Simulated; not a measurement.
`CC(C)(C)O[Si]O` + H₂ → `O[SiH]` + `CC(C)(C)O`  (hydrogenolysis of the Si–O bond)

Isolated molecules relaxed with PBE0-D4/def2-TZVP; ΔE leaves out vibrations. CBS: MP2 limit from def2 TZ/QZ plus the TZ coupled-cluster correction, frozen cores. This one scheme is used for every species. DFT in def2-TZVPP. One conformer a species, not always the lowest.

```
             level  ΔE (kJ/mol)
            r2SCAN        146.8
SCS-MP2/def2-QZVPP        145.2
```

(1) What does CCSD(T)/CBS give? (Best estimate.)

Largest T1 diagnostic among the species: 0.016.

Results:

(1) The program gave: +143.0 kJ/mol. The listed levels differ from it by 3.8, 2.2 kJ/mol.

The D4 term adds +15.7 kJ/mol with B3LYP and +9.0 kJ/mol with PBE0; it sums over pairs of atoms, weighted by their polarisabilities, and B3LYP, whose exchange is more repulsive, gets the larger term. Leaving LDA and LC-ωPBE aside and taking each functional with its dispersion term where it has one, the values, not all of them listed here, spread over 13.0 kJ/mol, from HSE06-D4 to BLYP-D4. LDA lies +15.8 kJ/mol from PBE without D4. At CCSD(T), def2-SVP lies −18.5 kJ/mol from the extrapolated value and def2-TZVPP −3.2 kJ/mol.

B3LYP here is the variant with VWN-RPA as its local correlation; programs differ in this.

CCSD(T)/CBS has its own doubt, a few kJ/mol and more with outer-core shells, so smaller differences from it don't rank the levels.

Wall-clock times of runs on species here (2 to 17 atoms): BLYP-D4/def2-TZVPP single point (4 runs), 0.1 to 11 s each on 2 to 4 threads, plus one NVIDIA H100 GPU for one of the runs; MP2/def2-QZVPP single point (2 runs), 19 to 50 s each on 2 to 4 threads, plus one NVIDIA H100 GPU for one of the runs. They ran on various AMD EPYC and Arm Neoverse processors (where recorded). Some hosts and some GPUs were shared, and the program was a development build.
